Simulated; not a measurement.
Results of a calculation; reference values are marked as such.
Charge is removed step by step from the 6s1/2 level of At3+, starting from [Hg] 6p2. Level of theory: Dirac Kohn-Sham, PBE, spin-unpolarised, spherical densities, point nucleus; open shells fill j = l - 1/2 first (a radial shooting solver on a logarithmic mesh with Libxc functionals).

removed (e)  E - E(0) (eV)  eigenvalue (eV)  E minus straight line (eV)
0                    0.000          -46.440                       0.000
0.125                5.894          -47.869                      -0.633
0.25                11.967          -49.305                      -1.087
0.375               18.221          -50.748                      -1.361
0.5                 24.655          -52.199                      -1.454
0.625               31.271          -53.657                      -1.366
0.75                38.069          -55.122                      -1.094
0.875               45.052          -56.594                      -0.639
1                   52.218          -58.073                       0.000

Removing the whole electron costs 52.218 eV by Delta-SCF, against 46.440 eV from minus the eigenvalue at the starting occupation. Slater's transition state (half an electron removed) gives 52.199 eV. Integrating minus the eigenvalue over the occupation (Janak's theorem) gives 52.218 eV. The mean slope of the eigenvalue, de/dn, is 11.6 eV per electron.

Timing: 9 timed runs behind this needed 0.15 to 0.16 s of wall time each (median 0.15 s), on one thread (processor not recorded).
